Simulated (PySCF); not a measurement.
CH₇NOSi₃. Atoms are numbered in the order given.

```xyz
13

O      2.8644     0.4398     0.6011
Si     1.5052    -0.5115     0.4555
N     -0.0387     0.1915     1.0919
C     -0.8399     0.1158     0.0651
Si    -2.6901     0.5385     0.2224
Si     0.2225    -0.3980    -1.4881
H      3.4025     0.3231     1.3972
H      1.7320    -1.8229     1.1285
H     -3.4767    -0.6723    -0.1503
H     -3.0351     0.9682     1.6016
H     -3.0222     1.6156    -0.7533
H     -0.2030    -1.5455    -2.3454
H      0.4705     0.7740    -2.3769
```

Geometry: TPSSh-D3(BJ)/def2-SVP. The structure was generated by enumeration; whether it is a known compound was not checked. Other conformers were not sampled.

Level of theory: B3LYP/def2-TZVP in PySCF.

Atomic charges (e):

| atom | meta-Löwdin | IAO |
|---|---|---|
| O1 | -0.74 | -0.78 |
| Si2 | 0.88 | 1.00 |
| N3 | -0.46 | -0.54 |
| C4 | -0.24 | -0.31 |
| Si5 | 0.49 | 0.63 |
| Si6 | 0.28 | 0.38 |
| H7 | 0.35 | 0.37 |
| H8 | -0.12 | -0.16 |
| H9 | -0.10 | -0.13 |
| H10 | -0.09 | -0.11 |
| H11 | -0.10 | -0.13 |
| H12 | -0.08 | -0.11 |
| H13 | -0.07 | -0.10 |

Computed Mayer and Wiberg (Löwdin basis) orders of the bonds:
```csv
bond,Mayer,Wiberg
O1–Si2,1.18,1.69
Si2–N3,0.96,1.16
N3–C4,1.78,2.20
C4–Si5,0.92,1.13
Si2–Si6,0.92,1.02
C4–Si6,0.89,1.05
O1–H7,0.88,1.02
Si2–H8,0.90,0.91
Si5–H9,0.94,0.95
Si5–H10,0.95,0.95
Si5–H11,0.94,0.95
Si6–H12,0.92,0.95
Si6–H13,0.93,0.93
```
